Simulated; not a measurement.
`[SH][GeH]([SH])[SH]` + `C=[CH][SnH2][F]` → `[F][Ge]([SH])([SH])[SH]` + `C=[CH][SnH3]`  (redistribution)

Calculated with an electronic-structure code (gas phase, PBE0-D4/def2-TZVP geometries, no zero-point term in ΔE). CBS: MP2 limit from def2 TZ/QZ plus the TZ coupled-cluster correction, frozen cores. DFT in def2-TZVPP. B3LYP here is the variant with VWN-RPA as its local correlation; programs differ in this. Elements past krypton have def2 core potentials. For Ge, Sn outer-core shells are correlated without core-valence functions, which leaves a few kJ/mol of doubt a bond. Scalar relativity is left out up to krypton. One conformer a species, not always the lowest.

```
             level  ΔE (kcal/mol)
          B3LYP-D4           -1.3
        r2SCANh-D4           -2.0
          PBE-QIDH           -2.2
       HF/def2-SVP           -1.8
      MP2/def2-SVP           -3.4
CCSD(T)/def2-TZVPP           -2.9
     HF/def2-QZVPP           -0.5
    MP2/def2-QZVPP           -1.0
```

Problem. What does CCSD(T)/CBS give? (Best estimate.)

Solution. The program gave: -0.2 kcal/mol. The listed levels differ from it by -1.1, -1.8, -2.0, -1.6, -3.2, -2.7, -0.3, -0.8 kcal/mol.

Largest T1 diagnostic among the species: 0.013.

At CCSD(T), def2-SVP lies −3.7 kcal/mol from the extrapolated value and def2-TZVPP −2.7 kcal/mol. Leaving LDA and LC-ωPBE aside and taking each functional with its dispersion term where it has one, the values, not all of them listed here, spread over 1.3 kcal/mol, from PBE-QIDH to BLYP-D4. LDA lies −2.4 kcal/mol from PBE without D4.

CCSD(T)/CBS has its own doubt, a few kJ/mol and more with outer-core shells, so smaller differences from it don't rank the levels.

Wall-clock times of runs on species here (8 to 9 atoms): BLYP-D4/def2-TZVPP single point (4 runs), 0.6 to 2.6 s each on 2 to 4 threads; LC-wPBE/def2-TZVPP single point (2 runs), 2.2 to 3.6 s each on 4 threads; MP2/def2-QZVPP single point (4 runs), 4.3 to 27 s each on 2 to 4 threads; PBE0-D4/def2-TZVP vibrational analysis (4 runs), 35 s to 2.8 min each on 2 to 4 threads. They ran on various AMD EPYC and Arm Neoverse processors (where recorded). Some hosts were shared, and the program was a development build.
